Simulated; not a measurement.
Input (revPBE/def2-TZVPD):

Input:
```yaml
crystal:
  periodic: [false, false, false]
  atoms:
    - {symbol: Ga, position_ang: [0.45287294, 0.06708787, 0.00156405]}
    - {symbol: F, position_ang: [-0.93575684, 0.95768398, -0.92251870]}
    - {symbol: F, position_ang: [-0.62413884, -1.18876443, 0.91713142]}
basis:
  gaussian:
    orbitals: def2-TZVPD
hamiltonian:
  xc: {name: revPBE}
total_charge: -1
output: {forces: true}
```

End of the output:

```
integrals: 0.05 GiB planned
770 factors; their error is unknown
mean field: 0.36 GiB planned
mean field evaluation 1: about -57809.3578 eV, gradient 4.9e1 eV
mean field evaluation 2: about -57799.9874 eV, gradient 9.8e1 eV
mean field evaluation 4: about -57812.7063 eV, gradient 5.4e0 eV
mean field evaluation 8: about -57812.7443 eV, gradient 7.8e-3 eV
mean field evaluation 16: about -57812.7255 eV, gradient 1.4e-5 eV
mean field -57812.72552007 eV, -2124.5784759897 hartree, gradient 1.4e-5 eV, S^2 0.000000; 0 other end points of the search recorded, 0 dependent functions left out
the calculation of the forces begins
reference -57812.72556745 eV, -2124.5784777308 hartree; 25, 25 occupied and 109, 109 virtual orbitals, 770 factors
Total energy: -57812.72556745 eV, -2124.5784777308 hartree
Atom 0 at     0.452873     0.067088     0.001564 Å, force     0.327685     0.048543     0.001132 eV/Å
Atom 1 at    -0.935757     0.957684    -0.922519 Å, force    -0.192941     0.176160    -0.172349 eV/Å
Atom 2 at    -0.624139    -1.188764     0.917131 Å, force    -0.134744    -0.224703     0.171217 eV/Å
Dipole moment:     0.291109     0.043124     0.001005 e Å
```
